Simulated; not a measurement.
F3OV (SMILES [O]=[V]([F])([F])[F]), singlet, geometry from GFN2-xTB (such geometries of metal compounds can be far from the true shape).

Here is a job for the program.
Input:
```yaml
crystal:
  periodic: [false, false, false]
  atoms:
    - {symbol: V, position_ang: [0.00994965, 0.00539008, -0.01188233]}
    - {symbol: O, position_ang: [0.92961126, 0.50360372, -1.11018496]}
    - {symbol: F, position_ang: [0.91887653, -0.82356044, 1.04240739]}
    - {symbol: F, position_ang: [-1.10525127, -0.94259774, -0.70649004]}
    - {symbol: F, position_ang: [-0.66537326, 1.30473579, 0.68127968]}
basis:
  gaussian:
    orbitals: cc-pVDZ
hamiltonian:
  xc: b3lyp
```

**Question.** Give the number of basis functions at the level B3LYP/cc-pVDZ.

**Answer.** 99

**Question.** What is the computed total energy (B3LYP/cc-pVDZ)?

**Answer.** -1318.994481 Ha
